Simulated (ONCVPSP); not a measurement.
Al: ONCV pseudisation with Wu-Cohen, scalar-relativistic reference atom.

Al, optimised norm-conserving Vanderbilt (ONCV), made with ONCVPSP 4.0.1 (Wu-Cohen, scalar-relativistic). Core [Ne], reference 3s2 3p0.5 (charge +0.5). Waves: 3s: rc 1.50 bohr, ncon 4, nbas 7, qcut 4.7 1/bohr, 2 projectors, debl 2.7 Ha; 3p: rc 2.30 bohr, ncon 5, nbas 9, qcut 3.1 1/bohr, 1 projector. Local part: polynomial inside 1.25 bohr (lpopt 5, dvloc0 0 Ha). Core correction: none.

(1) Is a potential produced?

## Answers

(1) No. ONCVPSP 4.0.1 stopped with "optimize: ERROR ps0norm > uunorm, code will stop": the continuity conditions at rc already need more norm inside rc than the all-electron wave has, so norm conservation cannot be met. It happened in the s channel.

Cost: the ONCVPSP run behind this lasted 0.26 s of wall time on one thread (processor not recorded).
